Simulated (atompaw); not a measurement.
**PBE PAW (atompaw) dataset for Ni (Z = 28), scalar-relativistic all-electron reference.**

Input for atompaw 4.2.0.5:

```
Ni 28
GGA-PBE scalarrelativistic loggrid 1500 logderivrange -5 5 251
4 4 3 0 0 0
4 0 0
4 1 0
3 2 7
0 0 0
c
c
c
v
c
c
v
v
2
2.10 1.80 2.00 1.60
y
-1.7
n
y
-1.3
n
y
-3.15
n
custom rrkj gramschmidtortho sinc
bessel
1.75
2.10
2.10
2.10
1.60
1.60
PWSCFOUT
UPFDX 0.0125d0 UPFXMIN -7.d0 UPFZMESH 28.d0
END
```

Command:

```bash
atompaw < Ni.input > Ni.log
```

The program printed (summary file):

```
Completed calculations for Ni (AE)

 Exchange-correlation type: GGA, Perdew-Burke-Ernzerhof

 Radial integration grid is logarithmic
 r0 =   2.9784097E-04 h =   8.3395472E-03   n =      1500 rmax =   8.0000000E+01

 Scalar relativistic calculation

 AEatom converged in  21 iterations
   nz     =  28.00
   delta  =       3.910157372996E-17

 All Electron Orbital energies:
  n  l      occupancy      energy
  1  0      2.0000000E+00 -6.0655021E+02
  2  0      2.0000000E+00 -7.5132868E+01
  3  0      2.0000000E+00 -1.1067646E+01
  4  0      0.0000000E+00 -2.4602539E+00
  2  1      6.0000000E+00 -6.5051737E+01
  3  1      6.0000000E+00 -8.1368086E+00
  4  1      0.0000000E+00 -1.8703311E+00
  3  2      7.0000000E+00 -3.4590775E+00

 Total energy
   Total                    :    -3036.36015664208935

 ---
 Completed calculations for Ni (SC)

 Exchange-correlation type: GGA, Perdew-Burke-Ernzerhof

 Radial integration grid is logarithmic
 r0 =   2.9784097E-04 h =   8.3395472E-03   n =      1500 rmax =   8.0000000E+01

 Scalar relativistic calculation

 SCatom converged in   1 iterations
   nz     =  28.00
   delta  =       6.129861413641E-17

 Valence Electron Orbital energies:
  n  l      occupancy      energy
   4  0      0.0000000E+00 -2.4602539E+00
   4  1      0.0000000E+00 -1.8703311E+00
   3  2      7.0000000E+00 -3.4590775E+00

 Total energy
   Total                    :    -3036.36015665077775
   Valence                  :     -180.12739215163271

 PAW parameters:
       lmax =            2
         rc =    2.1082253355666856
        irc =         1064
   rc_shape =    1.8143219002796609
    rc_vloc =    2.0053166698828058
    rc_core =    1.6009492044809870
   Vloc: truncated form - Vps(r)=A.sin(qr)/r for r<rc
   Projector type: RRKJ pseudization + Gram-Schmidt ortho.
   Sinc^2 compensation charge shape zeroed at   1.8143E+00

 Number of basis functions     6
 No.   n  nodes  l      Energy         Cp coeff         Occ
  1    4    3    0   -0.2460254E+01  0.1000000E+01  0.0000000E+00
  2  999    4    0   -0.1700000E+01 -0.1947653E+00  0.0000000E+00
  3    4    2    1   -0.1870331E+01  0.1000000E+01  0.0000000E+00
  4  999    3    1   -0.1300000E+01  0.5061656E-02  0.0000000E+00
  5    3    0    2   -0.3459078E+01  0.1000000E+01  0.7000000E+01
  6  999    1    2   -0.3150000E+01  0.5942042E-02  0.0000000E+00

 Eigenvalues of overlap operator (in the basis of projectors):
    1        1.04578908E-01
    2        2.75438664E-01
    3        3.26810625E-01
    4        1.48993266E+00
    5        2.46855719E+00
    6        1.64822242E+01

 Orbital leakage outside PAW augmentation regions
   orb  is_core?  %out_of_sphere
   1 0    T          -0.00
   2 0    T           0.00
   3 0    T           0.04
   4 0    F          47.38
   2 1    T           0.00
   3 1    T           0.16
   4 1    F          63.49
   3 2    F           2.16

 Summary of PAW energies
   Total valence energy     :   -180.12739622379237
   Smooth energy            :     36.99536352380890
   One center               :   -217.12275974760126
   Smooth kinetic           :     22.23631026742236
   Vloc energy              :      5.91312513883938
   Smooth exch-corr         :     -4.85688438440447
   One-center xc            :   -119.49011321899597
```

The run took about 0.92 s on one core of a shared server CPU.
